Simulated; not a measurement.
Geometry (Å), basis def2-TZVPD:
```xyz
2

Se     0.00000     0.00000    -0.04224
H      0.00000     0.00000     1.43607
```

Output of a run of the program:

```
Functional definition: HSE06
integrals: 0.01 GiB planned
504 factors; their error is unknown
integrals: 0.05 GiB planned
46 factors; integrals over basis functions are off by at most 1.1e-4 eV
mean field: 0.16 GiB planned
mean field evaluation 1: about -65358.2029 eV, gradient 2.5e1 eV
mean field evaluation 2: about -65357.6337 eV, gradient 3.2e1 eV
mean field evaluation 4: about -65359.1400 eV, gradient 6.1e-1 eV
mean field evaluation 8: about -65359.4343 eV, gradient 3.0e-1 eV
mean field -65359.43432524 eV, -2401.9149092369 hartree, gradient 3.8e-5 eV, S^2 0.000000; 0 other end points of the search recorded, 0 dependent functions left out
the calculation of the forces begins
reference -65359.43436081 eV, -2401.9149105441 hartree; 18, 18 occupied and 48, 48 virtual orbitals, 504 factors
Total energy: -65359.43436081 eV, -2401.9149105441 hartree
Atom 0 at    -0.000000    -0.000000    -0.042237 Å, force     0.000000    -0.000000     0.098186 eV/Å
Atom 1 at     0.000000     0.000000     1.436066 Å, force    -0.000000     0.000000    -0.098186 eV/Å
Dipole moment:    -0.000000     0.000000     0.025345 e Å
```

**Question.** Write an input that produces this run.

**Answer.** This is not unique; one that fits is 
Input:
```yaml
crystal:
  periodic: [false, false, false]
  atoms:
    - {symbol: Se, position_ang: [-0.00000000, -0.00000000, -0.04223725]}
    - {symbol: H, position_ang: [0.00000000, 0.00000000, 1.43606650]}
basis:
  gaussian:
    orbitals: def2-TZVPD
hamiltonian:
  xc: {name: HSE06}
total_charge: -1
output: {forces: true}
```
